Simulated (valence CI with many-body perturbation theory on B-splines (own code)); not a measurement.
Results of a calculation; reference values are marked as such.
## Run record, Fl51+

The program does CI of the valence electrons with many-body perturbation theory for a frozen closed Dirac-Fock core.

Command, and the settings that its task file holds:

```sh
python run_cv.py task.json out
```

```
atom Fl  Z=114  mass_number=290  rms_radius_fm=6.1036
core [Kr] 4d10 4f14
valence 5s2 6p1
avg = 1
basis = S
breit = 1
cap = 10000
capref = 1200
cscale = 1
de = 0.0
dress = 0
eps = 2e-08
extrap = 1
h = 0.27
hh = 1
l2 = 3
lcore = 6
maxit = 60
n2 = 5
natural = 1
nlev = 20
nno = [3, 3, 3, 2, 1]
nroot = 26
nsp = [3, 3, 2, 1, 0]
pt2 = 1
qed = 1
rpa = 1
s1 = 1
s2 = 1
s3 = 1
screen = 1
tol = 2e-05
whole = 1
```

(1) What became of the run, and why?

Results:

(1) It gave no result: the start configuration must fill the lowest shells above the core. The program said: "6p is not the lowest shell of its kind above the core".

Cost: the run behind this lasted 0.3 s of wall time on one thread of Intel Xeon 6975P-C (Granite Rapids). The host was shared with other jobs, which can slow a run.
